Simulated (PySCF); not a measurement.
NICS in rings of unrelated molecules.

Probes without a nucleus sit at each ring's centroid and 1 Å off its mean plane on both sides; NICS is minus the shielding there, NICSzz its component along the normal. Level: GIAO PBE0/pcSseg-1 (PySCF, non-relativistic, gas phase) on the GFN2-xTB geometries, one conformer each. Atom numbers follow the mapped SMILES.

Question: Order these rings by mean NICS(1)zz, lowest (most negative) first (ppm).
A. ring C1–C2–P3–C9–C10 in `[CH:1]1=[CH:2][P:3]([C:4]2=[CH:5][CH2:6][CH2:7][CH2:8]2)[CH2:9][CH2:10]1`
B. ring C2–C3–C4–C5–C6–C11 in `[CH3:1][c:2]1[cH:3][cH:4][cH:5][c:6]([C@H:7]([CH3:8])[C:9]#[N:10])[cH:11]1`
C. ring Si3–C4–C5–C6–C7 in `[OH:1][SiH2:2][Si@H:3]1[CH:4]=[CH:5][CH2:6][CH2:7]1`
D. ring C3–C4–C5–C7–C8–N9 in `[N:1]#[C:2][c:3]1[cH:4][c:5]([OH:6])[cH:7][cH:8][n:9]1`
E. ring Si4–C6–C7–C8–C9 in `[CH3:1][C:2]#[C:3][Si:4]1([NH2:5])[CH2:6][CH:7]=[CH:8][CH2:9]1`
F. ring C3–C4–P5–C6–C9 in `[CH2:1]=[CH:2][c:3]1[cH:4][p-:5][c:6]([O:7][CH3:8])[c:9]1[CH3:10]` (charge -1)
G. ring C2–C3–P4–C8–C9 in `[CH3:1][c:2]1[cH:3][p:4]([CH:5]2[CH2:6][CH2:7]2)[cH:8][c:9]1[CH3:10]`

Answer: B (-27.5), D (-25.7), F (-23.2), G (-9.4), A (-4.9), C (-3.0), E (-1.4).

```csv
SMILES,ring,NICS(0),NICS(1),NICS(1)zz,HOMA,rms pucker (Å),ring atoms with four or more neighbours
Cc1cccc([C@H](C)C#N)c1,6-membered carbocycle; formal bonds all aromatic,-8.7,-11.2,-27.5,1.00,0.00,0
N#Cc1cc(O)ccn1,6-membered ring with N; formal bonds all aromatic,-8.8,-10.8,-25.7,0.99,0.00,0
C=Cc1c[p-]c(OC)c1C,5-membered ring with P; formal bonds all aromatic,-11.5,-10.0,-23.2,0.79,0.00,0
Cc1cp(C2CC2)cc1C,5-membered ring with P; bonds drawn aromatic by RDKit's count,-3.6,-5.6,-9.4,0.05,0.04,0
C1=CP(C2=CCCC2)CC1,"5-membered ring with P; formal bonds 1 double, 4 single",-3.2,-3.7,-4.9,–,0.11,2
O[SiH2][Si@H]1C=CCC1,"5-membered ring with Si; formal bonds 1 double, 4 single",-3.0,-3.6,-3.0,–,0.11,3
CC#C[Si]1(N)CC=CC1,"5-membered ring with Si; formal bonds 1 double, 4 single",-1.6,-2.7,-1.4,–,0.01,3
```

NICS(0) gives another order. The isotropic NICS(1) gives the same order. Over the 4 rings with a HOMA value its correlation coefficient with NICS(1)zz is -1.00. HOMA uses Krygowski's 1993 parameters; it is left out where a ring has a four-coordinate atom, a triple bond, no multiple bond or a kind of bond without parameters. NICS(1) and NICS(1)zz are means over the two faces.

Timing: 7 timed runs behind this (PBE0/pcSseg-1 NMR shielding; inputs of 13 to 23 atoms) took 25 s to 3.1 min of wall time each (median 54 s), on one thread of Arm Neoverse V1 or Intel Xeon at 2.7 GHz (where recorded). Some hosts were shared, so the times are rough.
